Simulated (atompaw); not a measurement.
**Pt: PAW (atompaw) pseudisation with LDA (PW92), scalar-relativistic reference atom.**

Input for atompaw 4.2.0.5:

```
Pt 78
LDA-PW scalarrelativistic loggrid 2001 logderivrange -2 5 176
6 6 5 4 0 0
6 0 1
6 1 0
5 2 9
0 0 0
c
c
c
c
c
v
c
c
c
c
v
c
c
v
c
2
3.00 2.65 2.95 2.65
y
4.1
n
y
1.2
n
y
0.1
n
custom rrkj gramschmidtortho sinc
3 0 ultrasoft
2.35
3.00
3.00
3.00
3.00
3.00
PWSCFOUT
UPFDX 0.0125d0 UPFXMIN -7.d0 UPFZMESH 78.d0
END
```

Command:

```bash
atompaw < Pt.input > Pt.log
```

Output (summary file):

```
[... start of the log left out ...]
   Valence                  :     -726.32139637983983

 PAW parameters:
       lmax =            2
         rc =    3.0124201792724921
        irc =         1523
   rc_shape =    2.6624676599279287
    rc_vloc =    2.9510531249689875
    rc_core =    2.6624676599279287
   Vloc: Non norm-conserving form with l= 3;e=   0.0000E+00
   Projector type: RRKJ pseudization + Gram-Schmidt ortho.
   Sinc^2 compensation charge shape zeroed at   2.6625E+00

 Number of basis functions     6
 No.   n  nodes  l      Energy         Cp coeff         Occ
  1    6    5    0   -0.4381749E+00  0.1000000E+01  0.1000000E+01
  2  999    6    0    0.4100000E+01  0.1026970E+00  0.0000000E+00
  3    6    4    1   -0.7033255E-01  0.1000000E+01  0.0000000E+00
  4  999    5    1    0.1200000E+01  0.4832143E-01  0.0000000E+00
  5    5    2    2   -0.4685816E+00  0.1000000E+01  0.9000000E+01
  6  999    3    2    0.1000000E+00  0.5983699E+00  0.0000000E+00

 Eigenvalues of overlap operator (in the basis of projectors):
    1       -1.17937969E-02
    2        5.85758080E-02
    3        9.74355290E-02
    4        7.40986337E-01
    5        5.02501048E+00
    6        8.26985497E+00

The overlap operator has at least one negative eigenvalue!
It might be not positive definite...
Program is stopping.
This probably means that your projectors are too similar
or that your PAW basis is incomplete.
Advice: try to change your input parameters (f.i. : reference energies).
```

The run stopped because the overlap operator built from these waves and projectors is not positive definite.

The run took about 9.5 s on one core of a shared server CPU.
